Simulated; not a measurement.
Z-matrix (Å, degrees):
```
O
B 1 1.4173
O 2 1.3470 1 118.64
H 3 0.9802 2 111.97 1 3.49
O 2 1.3570 3 120.56 4 -176.24
H 5 0.9703 2 112.51 3 178.19
Si 1 1.6456 2 131.58 3 176.00
O 7 1.6447 1 104.26 2 123.66
H 8 0.9642 7 117.15 1 -177.46
O 7 1.6505 8 113.95 9 59.76
H 10 0.9644 7 118.31 8 71.30
O 7 1.6640 8 111.78 9 -58.59
H 12 0.9662 7 114.95 8 128.81
O 4 1.8321 3 154.53 2 24.46
H 14 0.9679 4 103.18 3 73.38
H 14 0.9751 15 103.41 4 84.55
```
Charge 0, spin multiplicity 1.

The numbers are results of frozen-core CCSD(T)/def2-SVPD // B3LYP-D3(BJ)/def2-SVP run with an electronic-structure code, not measurements.

```
Quantity                        Value
----------------------  -------------
HF energy               -841.64926 Ha
MP2 correlation energy    -1.57154 Ha
```

### Question
Estimate the CCSD correlation energy, the (T) correction, the total energy and the T1 diagnostic.

### Answer

```json
{
  "CCSD correlation energy": "-1.60372 Ha",
  "(T) correction": "-0.04536 Ha",
  "CCSD(T) total energy": "-843.29833 Ha",
  "T1 diagnostic": "0.014"
}
```
